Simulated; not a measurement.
A set of 12 reactions (group exchange), with CCSD(T)/CBS values in kJ/mol:

```tsv
reaction	ΔE
`BO/C(F)=C/C` + `CC1C=N1` → `BC1C=N1` + `C/C=C(\F)OC`	166.6
`[OH][AlH]/[CH]=C/F` + `CBr` → `[OH][AlH][CH2]Br` + `C=CF`	17.0
`CC[CH2][SnH3]` + `BC=C` → `B[C](=C)[SnH3]` + `CCC`	-5.0
`N[SiH2]C(=O)[SeH]` + `N[SiH2][SiH3]` → `N[SiH]([SiH3])[SeH]` + `N[SiH2]C=O`	-54.6
`NC(F)[TeH]` + `C=CCl` → `C=C(Cl)[TeH]` + `NCF`	-22.4
`[SiH3]C#CC=S` + `CC([SeH])=C=N` → `N=C=C([SiH3])[SeH]` + `CC#CC=S`	-5.9
`C=C=C[SiH2][SiH3]` + `[F][GeH3]` → `[F][GeH2][SiH2][SiH3]` + `C=C=C`	-9.9
`[CH3][Al]([SiH3])[Br]` + `N=CCl` → `N=C([SiH3])Cl` + `[CH3][AlH][Br]`	2.3
`C[Se][SiH2]Cl` + CH₃NH₂ → `NC[SiH2]Cl` + `C[SeH]`	72.9
`[NH2][Al]([F])[O][SiH3]` + `C[SiH](O)F` → `O[SiH](F)C[SiH3]` + `[NH2][Al]([OH])[F]`	110.2
`C[SiH]([AlH2])Cl` + `COCO` → `[AlH2][SiH2]Cl` + `COCOC`	87.6
`C[SiH]1[O][AlH]1` + `OC(S)O[SiH3]` → `[SiH3][SiH]1[O][AlH]1` + `COC(O)S`	171.8
```

Isolated molecules relaxed with PBE0-D4/def2-TZVP; ΔE leaves out vibrations. CCSD(T)/CBS is the MP2 limit (def2-TZVPP, def2-QZVPP) plus CCSD(T) − MP2 in def2-TZVPP, frozen cores. This one scheme is used for every species. Double bonds are as drawn, so ΔE can hold a change between cis and trans. DFT in def2-TZVPP. B3LYP here is the variant with VWN-RPA as its local correlation; programs differ in this. def2 core potentials past Kr. For Br, Ge, Se, Sn, Te outer-core shells are correlated without core-valence functions, which leaves a few kJ/mol of doubt a bond. Scalar relativity is left out up to krypton. One conformer a species, not always the lowest. Close contacts that the SMILES don't draw, and that count in the energies: Br···Al 2.72 Å in `[OH][AlH][CH2]Br`.

Task: Give the mean, mean absolute and largest difference (level minus CCSD(T)/CBS, kJ/mol) for: r2SCAN-D4, PBE0-D4, B3LYP-D4, ωB97X-V, ωB97M-V, PBE, r2SCAN, B3LYP, MP2/def2-TZVPP, SCS-MP2/def2-TZVPP, CCSD/def2-TZVPP, CCSD(T)/def2-TZVPP, HF/def2-QZVPP, MP2/def2-QZVPP. (An estimate is asked.)

Result: Computed: 
| level | mean | mean absolute | largest |
| --- | --- | --- | --- |
| r2SCAN-D4 | 0.5 | 4.0 | 16.5 |
| PBE0-D4 | -1.3 | 5.2 | -16.2 |
| B3LYP-D4 | -0.3 | 4.3 | 10.8 |
| ωB97X-V | -1.4 | 3.1 | -6.8 |
| ωB97M-V | -0.8 | 2.5 | -6.0 |
| PBE | -1.6 | 8.6 | -26.2 |
| r2SCAN | 0.5 | 4.1 | 16.7 |
| B3LYP | 0.4 | 5.5 | 12.5 |
| MP2/def2-TZVPP | 1.7 | 4.3 | 10.5 |
| SCS-MP2/def2-TZVPP | 1.2 | 4.7 | 9.3 |
| CCSD/def2-TZVPP | 0.1 | 2.3 | -6.2 |
| CCSD(T)/def2-TZVPP | -0.1 | 2.4 | 5.7 |
| HF/def2-QZVPP | 1.6 | 8.1 | 29.4 |
| MP2/def2-QZVPP | 1.9 | 4.7 | 12.8 |

The largest T1 diagnostic in the set is 0.016, for `[SiH3][SiH]1[O][AlH]1` (customary mark 0.02).

CCSD(T)/CBS is a level of theory with its own doubt, and the functionals carry their triple-zeta basis error, so these figures describe this set and don't rank the functionals.

Wall-clock times of runs on species here (5 to 14 atoms): PBE0-D4/def2-TZVPP single point (48 runs), 0.6 to 8.6 s each on 2 to 4 threads; r2SCAN-D4/def2-TZVPP single point (48 runs), 0.9 to 12 s each on 2 to 4 threads; B97M-V/def2-TZVPP single point (35 runs), 1.4 to 17 s each on 2 to 4 threads; MP2/def2-QZVPP single point (42 runs), 4.9 to 51 s each on 2 to 4 threads; CCSD(T)/def2-QZVPP single point (5 runs), 13 s to 1.9 min each on 2 to 4 threads, plus one NVIDIA H100 GPU for 3 of the runs; PBE0-D4/def2-TZVP vibrational analysis (34 runs), 15 s to 4.1 min each on 2 to 4 threads. They ran on various AMD EPYC, Arm Neoverse and Intel Xeon processors (where recorded). Some hosts and some GPUs were shared with other jobs. The program was a development build.
